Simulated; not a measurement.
Values are calculated unless marked as measured or tabulated.
Species: Bh4+. Configuration: [Rn] 5f14 6d2.75 7d0.25 (fractional occupations, a model configuration). Level of theory: Dirac Kohn-Sham, PBE, spin-unpolarised, spherical densities, finite nucleus; open shells fill j = l - 1/2 first; Fermi nuclear charge, rms radius 5.97 fm (estimated from 0.836 A^(1/3) + 0.57 fm) (a radial shooting solver on a logarithmic mesh with Libxc functionals).

Normalised radial functions P(r) = r R(r) (large component), r in bohr:

```
   r/bohr * 5f5/2, o 6d3/2, + 7d3/2 (the largest magnitude, 1.22, reaches the edge; | marks zero, & curves that meet)
 0.001245                             &
 0.002029                             &
 0.003279                             &
 0.005341                             &
 0.008701                             &
  0.01417                             &
  0.02309                             *&
  0.03762                             |& o
  0.06128                             | +*o
  0.09903                             |+ o    *
   0.1613                         o + |              *
   0.2628                         o + |        *
   0.4281               *             |   +   o
   0.6974  *                          |+ o
    1.136             *o       +      |
    1.851           o             *+  |
    2.991                      o      *         +
    4.873                            o*          +
    7.938                             & +
    12.93                             &
```

5f5/2: eigenvalue -80.551 eV, 1 radial node at r = 0.324 bohr, <r> = 0.818 bohr, 90 % of the charge inside 1.25 bohr. 6d3/2: eigenvalue -44.363 eV, 3 radial nodes at r = 0.123, 0.318, 0.764 bohr, <r> = 1.77 bohr, 90 % of the charge inside 2.59 bohr. 7d3/2: eigenvalue -19.474 eV, 4 radial nodes at r = 0.123, 0.316, 0.748, 2.09 bohr, <r> = 4.04 bohr, 90 % of the charge inside 5.70 bohr.

Timing: the calculation behind this took 0.29 s of wall time on one thread of Arm Neoverse N1. The host was shared with other jobs.
